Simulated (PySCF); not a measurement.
NICS in rings of unrelated molecules.

NICS = −σ at a ghost point: NICS(0) at the centroid of the ring atoms, NICS(1) 1 Å to either side along the normal of their mean plane, zz for the tensor component along that normal. Level: GIAO PBE0/pcSseg-1 (PySCF, non-relativistic, gas phase) on the GFN2-xTB geometries, one conformer each. Atom numbers follow the mapped SMILES.

**Question.** Order these rings by mean NICS(1)zz, lowest (most negative) first (ppm).
A. ring P5–C6–C7 in `[CH3:1][CH2:2][CH2:3][CH2:4][P:5]1[CH:6]=[C:7]1[CH3:8]`
B. ring C2–C3–P4–C5–C7 in `[CH3:1][C:2]1=[CH:3][PH2+:4][C:5]([CH3:6])=[C:7]1[C:8]([F:9])([F:10])[F:11]` (charge +1)
C. ring C3–C4–C6–P7–C8 in `[CH3:1][CH2:2][C:3]1=[C:4]([CH3:5])[CH2:6][PH:7][CH2:8]1`
D. ring C4–C5–C6–C7–C8 in `[CH2:1]=[CH:2][PH:3][CH:4]1[CH2:5][CH2:6][CH2:7][CH2:8]1`
E. ring C6–C7–C8–C9–C10–C11 in `[O:1]=[CH:2][c:3]1[cH:4][p:5][c:6]2[cH:7][cH:8][cH:9][cH:10][c:11]2[cH:12]1`
F. ring P5–P6–P8 in `[F:1][C:2]([F:3])([F:4])[p:5]1[p:6]([SiH3:7])[p:8]1[SiH3:9]`
G. ring C3–C4–O5–C6–C7–C8 in `[SiH3:1][NH:2][c:3]1[cH:4][o:5][cH:6][cH:7][c:8]1=[S:9]`

**Answer.** E (-29.7), F (-26.8), A (-18.1), G (-9.4), D (-4.2), C (-1.6), B (1.2).

| SMILES | ring | NICS(0) | NICS(1) | NICS(1)zz | HOMA | rms pucker (Å) | ring atoms with four or more neighbours |
| --- | --- | --- | --- | --- | --- | --- | --- |
| O=Cc1cpc2ccccc2c1 | 6-membered carbocycle; formal bonds all aromatic | -8.6 | -12.0 | -29.7 | 0.87 | 0.00 | 0 |
| FC(F)(F)p1p([SiH3])p1[SiH3] | 3-membered ring with 3 P; bonds drawn aromatic by RDKit's count | -37.6 | -12.2 | -26.8 | – | 0.00 | 0 |
| CCCCP1C=C1C | 3-membered ring with P; formal bonds 1 double, 2 single | -26.2 | -8.9 | -18.1 | -1.10 | 0.00 | 0 |
| [SiH3]Nc1coccc1=S | 6-membered ring with O; bonds drawn aromatic by RDKit's count | -1.4 | -5.1 | -9.4 | 0.39 | 0.00 | 0 |
| C=CPC1CCCC1 | 5-membered carbocycle; formal bonds all single | -5.5 | -4.1 | -4.2 | – | 0.18 | 5 |
| CCC1=C(C)CPC1 | 5-membered ring with P; formal bonds 1 double, 4 single | -3.2 | -3.6 | -1.6 | – | 0.13 | 2 |
| CC1=C[PH2+]C(C)=C1C(F)(F)F | 5-membered ring with P; formal bonds 2 double, 3 single | -0.9 | -2.9 | 1.2 | – | 0.00 | 1 |

NICS(0) gives another order. The isotropic NICS(1) gives another order. HOMA uses Krygowski's 1993 parameters; it is left out where a ring has a four-coordinate atom, a triple bond, no multiple bond or a kind of bond without parameters. NICS(1) and NICS(1)zz are means over the two faces.

Time and hardware: 7 timed runs behind this (PBE0/pcSseg-1 NMR shielding; inputs of 15 to 21 atoms) took 37 s to 2.6 min of wall time each (median 72 s), on one thread of various AMD EPYC and Arm Neoverse processors (where recorded). Some machines were shared with other jobs.
